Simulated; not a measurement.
Charge is removed step by step from the 3p3/2 level of the niobium ion Nb3+, starting from [Ne] 3s2 3p(1/2: 2, 3/2: 4) 3d10 4s2 4p6 4d2. Calculated with a radial shooting solver on a logarithmic mesh with Libxc functionals: Dirac Kohn-Sham, PBE, spin-unpolarised, spherical densities, finite nucleus; open shells fill j = l - 1/2 first; Fermi nuclear charge, rms radius 4.324 fm. At the starting occupation the eigenvalue is -373.00 eV. Estimate the energy to remove one whole electron from this level, the eigenvalue at the end, and how far E(n) bends from a straight line.

Answer. Delta-SCF 390.51 eV; final eigenvalue -408.34 eV; the deviation from the straight line is -4.418 eV at 0.5 electron removed, the largest on the grid computed. Slater's transition state (half an electron removed) gives 390.43 eV. Integrating minus the eigenvalue over the occupation (Janak's theorem) gives 390.51 eV. The mean slope of the eigenvalue, de/dn, is 35.3 eV per electron.

Cost: 5 timed runs behind this took 0.08 s of wall time each, on one thread (processor not recorded).
